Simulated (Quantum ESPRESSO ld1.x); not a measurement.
Md43+, configuration [Kr] 4d10 4f12 (the NIST ground configuration). Calculated with ld1.x of Quantum ESPRESSO 7.5: Dirac Kohn-Sham, relativistic LDA (MacDonald-Vosko exchange, VWN5 correlation), spin-unpolarised, spherical densities, point nucleus; open shells fill j = l - 1/2 first.

Radial electron density D(r) = 4 pi r^2 rho(r):

```
   r/bohr * D(r) (the largest magnitude, 198, reaches the edge; | marks zero)
  0.00165 |                  *
 0.001875 |                    *
 0.002114 |                       *
 0.002384 |                          *
 0.002688 |                            *
  0.00303 |                               *
 0.003417 |                                  *
 0.003852 |                                     *
 0.004343 |                                       *
 0.004897 |                                         *
 0.005521 |                                           *
 0.006225 |                                            *
 0.007019 |                                             *
 0.007914 |                                             *
 0.008923 |                                            *
  0.01006 |                                           *
  0.01134 |                                         *
  0.01279 |                                        *
  0.01442 |                                       *
  0.01626 |                                      *
  0.01833 |                                       *
  0.02067 |                                         *
  0.02349 |                                            *
  0.02649 |                                                *
  0.02986 |                                                   *
  0.03367 |                                                      *
  0.03796 |                                                      *
   0.0428 |                                                     *
  0.04826 |                                                  *
  0.05441 |                                              *
  0.06135 |                                            *
  0.06917 |                                            *
  0.07799 |                                              *
  0.08794 |                                                  *
  0.09915 |                                                     *
   0.1118 |                                                    *
    0.126 |                                                *
   0.1421 |                                          *
   0.1602 |                                    *
   0.1807 |                                 *
   0.2037 |                                 *
   0.2297 |                                   *
    0.259 |                                    *
   0.2943 |                                 *
   0.3318 |                           *
   0.3741 |                   *
   0.4218 |           *
   0.4756 |     *
   0.5363 |  *
   0.6046 |*
   0.6817 *
   0.7686 *
   0.8667 *
   0.9771 *
```

D(r) has 4 maxima, at r = 0.00731, 0.0368, 0.104, 0.255 bohr, and minima at 0.0159, 0.0654, 0.188 bohr, inside which lie 2.13, 10.84, 30.59 electrons.

Run time: the run behind this needed 0.81 s of wall time on one thread of Intel Xeon at 2.6 GHz. The host was shared with other jobs, which can slow a run.
